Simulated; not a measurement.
Stepwise reaction of `FC(F)(F)[O][GeH2][O]C(F)(F)F` with hydrogen chloride, as a gas-phase model of exchange steps in deposition or etching. ΔE in kJ/mol.

Isolated molecules relaxed with PBE0-D4/def2-TZVP; ΔE leaves out vibrations. CBS: MP2 limit from def2 TZ/QZ plus the TZ coupled-cluster correction, frozen cores. This one scheme is used for every species. DFT in def2-TZVPP. B3LYP here is the variant with VWN-RPA as its local correlation; programs differ in this. For Ge outer-core shells are correlated without core-valence functions, which leaves a few kJ/mol of doubt a bond. Scalar relativity is left out up to krypton. One conformer a species, not always the lowest.

| step | reaction | PBE-D4 | B3LYP-D4 | ωB97M-V | CCSD(T)/CBS |
| --- | --- | --- | --- | --- | --- |
| 1 | `FC(F)(F)[O][GeH2][O]C(F)(F)F` + HCl → `FC(F)(F)[O][GeH2][Cl]` + `OC(F)(F)F` | -42.9 | -37.5 | -38.1 | -35.8 |
| 2 | `FC(F)(F)[O][GeH2][Cl]` + HCl → `[Cl][GeH2][Cl]` + `OC(F)(F)F` | -41.6 | -35.9 | -37.0 | -35.2 |

(1) By hand: ΔE of the 2 steps together at CCSD(T)/CBS.

Results:

(1) (-35.8) + (-35.2) = -71.0 kJ/mol, or -35.5 kJ/mol a step.

In ΔE the steps differ by no more than 0.6 kJ/mol. All are downhill at CCSD(T)/CBS. PBE-D4 differs from CCSD(T)/CBS by -7.1 to -6.4 kJ/mol a step. Only this route is followed, and other bonds may react first. Isolated molecules leave out the surface, adducts and barriers. Largest T1 diagnostic: 0.012.

Wall-clock times of runs on species here (2 to 13 atoms): PBE-D4/def2-TZVPP single point (5 runs), 0.25 to 4.4 s each on 2 to 4 threads, plus one NVIDIA H100 GPU for 2 of the runs; PBE0-D4/def2-TZVP vibrational analysis (4 runs), 1.5 s to 2.3 min each on 2 to 4 threads, plus one NVIDIA H100 GPU for one of the runs. The processor was AMD EPYC 7R13 (where recorded). Some hosts and some GPUs were shared, so the times are rough. The program was a development build.
